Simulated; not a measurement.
Series GeCl2X2: PBE0-D4/def2-SVP single points on relaxed structures, gas phase. Binding counts from free atoms in the multiplicity of their measured ground term, without zero-point energy. The structures are stationary points that may keep the symmetry of their start.

```tsv
species	atoms	state	geometry	HOMO (eV)	LUMO (eV)	gap (eV)	binding per atom (eV)	point group (within 0.1 Å)
GeF2Cl2 (GeCl2F2)	5	singlet	PBE-D4/def2-SVP	-10.02	-2.20	7.82	3.38	C2v
Ge(OH)2Cl2 (GeCl2O2H2)	7	singlet	PBE0-D4/def2-SVP	-9.17	-0.92	8.25	3.46	C2
Ge(iPr)2Cl2 (C6H14Cl2Ge)	23	singlet	PBE-D4/def2-SVP	-7.73	0.10	7.83	4.02	C2
GeCl2(NHtBu)2 (C8H20Cl2GeN2)	33	singlet	PBE-D4/def2-SVP	-7.03	-0.45	6.57	4.06	–
```

Task: Estimate the rows for Ge(CF3)2Cl2 (GeC2Cl2F6) (singlet, r2SCAN-D4/def2-SVP geometry).

Result: 
| species | atoms | state | geometry | HOMO (eV) | LUMO (eV) | gap (eV) | binding per atom (eV) | point group (within 0.1 Å) |
| --- | --- | --- | --- | --- | --- | --- | --- | --- |
| Ge(CF3)2Cl2 (GeC2Cl2F6) | 11 | singlet | r2SCAN-D4/def2-SVP | -9.34 | -1.20 | 8.14 | 4.00 | – |

The gap (eV) runs from 6.57 (GeCl2(NHtBu)2) to 8.25 (Ge(OH)2Cl2).

Timing: 16 of the runs behind this (inputs of 5 to 33 atoms) took 1.5 to 87 s of wall time each (median 16 s), on 4 threads of various Arm Neoverse processors. The hosts were shared, so the times are rough. The program was a development build.
